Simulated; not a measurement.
Reactions of `N[CH](F)[GeH3]`.

Program: an electronic-structure code. Geometries: PBE0-D4/def2-TZVP. ΔE: electronic, gas phase. CCSD(T)/CBS adds triple-zeta CCSD(T) − MP2 to the extrapolated MP2 energy (def2 sets, frozen cores). This one scheme is used for every species. DFT in def2-TZVPP. For Br, Ge outer-core shells are correlated without core-valence functions, which leaves a few kJ/mol of doubt a bond. Scalar relativity is left out up to krypton. One conformer a species, not always the lowest.

```csv
reaction,ωB97X-V (kJ/mol),CCSD(T)/CBS(def2) (kJ/mol)
`N[CH](F)[GeH3]` + `BS` → `BS[CH](F)[GeH3]` + NH₃,14,4
`N[CH](F)[GeH3]` + `CC=N` → `C/C=[N]\[GeH3]` + `NCF`,-24,-25
`N[CH](F)[GeH3]` + H₂ → `N[CH2][GeH3]` + H–F,-59,-76
`N[CH](F)[GeH3]` + `CB(N)F` → `NB(F)[CH2][GeH3]` + `NCF`,-24,-27
`N[CH](F)[GeH3]` + silanol → `NC(F)O[SiH3]` + GeH₄,-5,6
`N[CH](F)[GeH3]` + SiH₄ → `N[CH]([SiH3])[GeH3]` + H–F,-30,-52
`N[CH](F)[GeH3]` + `[SiH3][SiH2]S` → `[SiH3][SiH2][S][GeH3]` + `NCF`,-83,-86
`N[CH](F)[GeH3]` + HBr → `[GeH3][Br]` + `NCF`,-114,-111
`N[CH](F)[GeH3]` → `[GeH2]` + `NCF`,142,136
`N[CH](F)[GeH3]` + `C1=NCO1` → `[GeH3][CH]1N=CO1` + `NCF`,-14,-17
```

Largest T1 diagnostic: 0.015, for `C1=NCO1`.

Wall-clock times of runs on species here (2 to 13 atoms): PBE0-D4/def2-TZVPP single point (24 runs), 0.05 to 5.5 s each; PBE0-D4/def2-TZVP vibrational analysis (17 runs), 0.15 s to 2 min each. They ran on 2 to 4 threads of various AMD EPYC, Arm Neoverse and Intel Xeon processors (where recorded). Some hosts were shared with other jobs. The program was a development build.
